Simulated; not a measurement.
The numbers below are computed, except where a source is named.
Species: the iodine ion I+. Configuration: [Kr] 4d10 5s2 5p4 (the NIST ground configuration). Level of theory: Dirac Kohn-Sham, PBEsol, spin-unpolarised, spherical densities, finite nucleus; open shells fill j = l - 1/2 first; Fermi nuclear charge, rms radius 4.75 fm (a radial shooting solver on a logarithmic mesh with Libxc functionals).

Radial electron density D(r) = 4 pi r^2 rho(r):

| r (bohr) | D(r) (e/bohr) |
|---|---|
| 0.003956 | 18.17 |
| 0.004568 | 22.20 |
| 0.005234 | 26.59 |
| 0.006045 | 31.83 |
| 0.006981 | 37.61 |
| 0.008062 | 43.78 |
| 0.009311 | 50.08 |
| 0.01075 | 56.19 |
| 0.01242 | 61.68 |
| 0.01434 | 66.06 |
| 0.01643 | 68.78 |
| 0.01898 | 69.87 |
| 0.02192 | 69.08 |
| 0.02531 | 66.77 |
| 0.02923 | 63.77 |
| 0.03376 | 61.32 |
| 0.03899 | 60.80 |
| 0.04502 | 63.26 |
| 0.05158 | 68.51 |
| 0.05957 | 76.18 |
| 0.0688 | 83.79 |
| 0.07945 | 88.42 |
| 0.09176 | 87.83 |
| 0.106 | 81.81 |
| 0.1224 | 72.85 |
| 0.1413 | 65.34 |
| 0.1619 | 63.11 |
| 0.187 | 66.57 |
| 0.216 | 72.43 |
| 0.2494 | 74.52 |
| 0.2881 | 68.31 |
| 0.3327 | 54.41 |
| 0.3842 | 38.55 |
| 0.4437 | 27.50 |
| 0.5084 | 24.23 |
| 0.5871 | 26.05 |
| 0.678 | 28.18 |
| 0.783 | 26.83 |
| 0.9043 | 21.82 |
| 1.044 | 15.52 |
| 1.206 | 10.28 |
| 1.393 | 7.026 |
| 1.596 | 5.418 |
| 1.843 | 4.429 |
| 2.129 | 3.548 |
| 2.458 | 2.583 |
| 2.839 | 1.643 |
| 3.279 | 0.8930 |
| 3.786 | 0.4092 |
| 4.373 | 0.1568 |
| 5.01 | 0.05291 |
| 5.786 | 0.01341 |
| 6.682 | 0.002605 |
| 7.717 | 0.0003734 |

D(r) has 4 maxima, at r = 0.0191, 0.0840, 0.242, 0.694 bohr, and minima at 0.0375, 0.159, 0.512 bohr, inside which lie 2.03, 11.19, 29.03 electrons.

Time and hardware: the run behind this took 0.13 s of wall time on one thread of Intel Xeon Platinum 8488C. The host was shared with other jobs, which can slow a run.
